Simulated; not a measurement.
`C=[CH][GeH]([OH])[SH]`. The species carries charge 0 and has multiplicity 1. The geometry is a stationary point of PBE0-D4/def2-TZVP. It is one conformer, not always the lowest.

```xyz
11

C     0.297    0.206    1.864
C    -0.230    0.843    0.824
Ge   -0.626   -0.078   -0.819
O    -0.244   -1.780   -0.461
S     0.618    0.644   -2.516
H     0.530    0.724    2.790
H     0.510   -0.857    1.828
H    -0.435    1.908    0.879
H    -2.072    0.064   -1.323
H    -0.106   -2.291   -1.262
H     1.757    0.617   -1.805
```

(1) What is the dipole moment at PBE/def2-TZVPP? (Best estimate.)

(2) And with r2SCAN, B3LYP, ωB97M-V? (Estimate.)

(3) Give the Mulliken charges with PBE, ωB97M-V, r2SCAN in def2-TZVPP. (An estimate is asked.)

## Answers

(1) The calculation gave: 0.73 D, with components (0.20, 0.20, 0.68) D in this frame, pointing from negative to positive charge.

(2) Computed: r2SCAN 0.78 D, B3LYP 0.72 D, ωB97M-V 0.72 D.

(3) The calculation gave: 
```json
{"atom": "C1", "PBE": "-0.16", "ωB97M-V": "-0.17", "r2SCAN": "-0.12"}
{"atom": "C2", "PBE": "-0.18", "ωB97M-V": "-0.24", "r2SCAN": "-0.20"}
{"atom": "Ge3", "PBE": "0.47", "ωB97M-V": "0.48", "r2SCAN": "0.55"}
{"atom": "O4", "PBE": "-0.38", "ωB97M-V": "-0.42", "r2SCAN": "-0.44"}
{"atom": "S5", "PBE": "-0.34", "ωB97M-V": "-0.32", "r2SCAN": "-0.35"}
{"atom": "H6", "PBE": "0.10", "ωB97M-V": "0.11", "r2SCAN": "0.09"}
{"atom": "H7", "PBE": "0.11", "ωB97M-V": "0.12", "r2SCAN": "0.10"}
{"atom": "H8", "PBE": "0.10", "ωB97M-V": "0.11", "r2SCAN": "0.09"}
{"atom": "H9", "PBE": "-0.02", "ωB97M-V": "0.01", "r2SCAN": "-0.02"}
{"atom": "H10", "PBE": "0.18", "ωB97M-V": "0.17", "r2SCAN": "0.19"}
{"atom": "H11", "PBE": "0.12", "ωB97M-V": "0.13", "r2SCAN": "0.12"}
```

B3LYP here is the variant with VWN-RPA as its local correlation; programs differ in this.

Wall times of runs on this molecule (11 atoms): PBE0-D4/def2-TZVPP single point, 1.6 s; B97M-V/def2-TZVPP single point, 3.4 s; wB97M-V/def2-TZVPP single point, 4.9 s; PBE0-D4/def2-TZVP relaxation, 20 s; PBE0-D4/def2-TZVP vibrational analysis, 85 s. They ran on 4 threads of AMD EPYC 9R45. The hosts were shared, and the program was a development build.
